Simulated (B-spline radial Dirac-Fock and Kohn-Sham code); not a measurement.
# Widths and yields of inner-shell holes in Fm⁺

System: fermium as Fm⁺, [Rn] 5f12 7s1.

The run's input, task.json:

```json
{"items": [{
  "Z": 100,
  "q": 1,
  "cfg": [[1, 0, 2], [2, 0, 2], [2, 1, 6], [3, 0, 2], [3, 1, 6], [3, 2, 10], [4, 0, 2], [4, 1, 6], [4, 2, 10], [4, 3, 14], [5, 0, 2], [5, 1, 6], [5, 2, 10], [5, 3, 12], [6, 0, 2], [6, 1, 6], [7, 0, 1]],
  "A": 257,
  "rrms": 5.8852,
  "do": ["binding", "quiet", "decay"],
  "holes": ["K", "L1", "L2", "L3", "M1", "M2", "M3", "M4", "M5", "N1", "N2", "N3", "N4", "N5", "N6", "N7"]
}]}
```

Command: `python xray_run.py task.json out`

Level of theory: a relativistic independent-particle model: LDA orbitals of the hole state, radiative multipoles to third order, Auger rates from the Coulomb interaction with a continuum orbital, Dirac-Fock energies; a radial atomic solver.

Partial widths are in eV. Coster-Kronig decay leaves a hole in the same principal shell; its rates are the weakest part of the model, often 1.5 to 2.5 times too large and more for N holes. Holes without an open Auger channel, or with an unreliable SCF state, are not listed.

| hole | radiative | Auger | Coster-Kronig | total | fluorescence yield | lifetime (fs) |
| --- | --- | --- | --- | --- | --- | --- |
| 1s | 127 | 2.42 | 0 | 129 | 0.981 | 0.00510 |
| 2s | 3.79 | 2.36 | 11.3 | 17.5 | 0.217 | 0.0376 |
| 2p1/2 | 6.42 | 3.15 | 2.67 | 12.2 | 0.525 | 0.0537 |
| 2p3/2 | 5.28 | 5.04 | 0 | 10.3 | 0.511 | 0.0638 |
| 3s | 0.196 | 1.86 | 18.4 | 20.5 | 0.00955 | 0.0321 |
| 3p1/2 | 0.205 | 1.95 | 14.6 | 16.8 | 0.0122 | 0.0393 |
| 3p3/2 | 0.231 | 2.93 | 9.01 | 12.2 | 0.0190 | 0.0541 |
| 3d3/2 | 0.320 | 4.06 | 0.464 | 4.84 | 0.0660 | 0.136 |
| 3d5/2 | 0.292 | 4.38 | 0 | 4.68 | 0.0625 | 0.141 |
| 4s | 0.0134 | 0.607 | 15.4 | 16.0 | 0.000841 | 0.0412 |
| 4p1/2 | 0.0160 | 0.648 | 11.8 | 12.4 | 0.00129 | 0.0530 |
| 4p3/2 | 0.0107 | 0.749 | 9.13 | 9.89 | 0.00109 | 0.0665 |
| 4d3/2 | 0.00755 | 0.895 | 5.37 | 6.27 | ? | ? |
| 4d5/2 | 0.00587 | 1.02 | 5.82 | 6.85 | 0.000857 | 0.0961 |

Question: What are the fluorescence yield and the lifetime of the 4d3/2 hole?

Answer: The yield is the radiative width over the total, 0.00120, and the lifetime is ħ/Γ = 0.105 fs.

Values without a named source are computed, but for edge energies of neutral atoms, which are taken from tables.
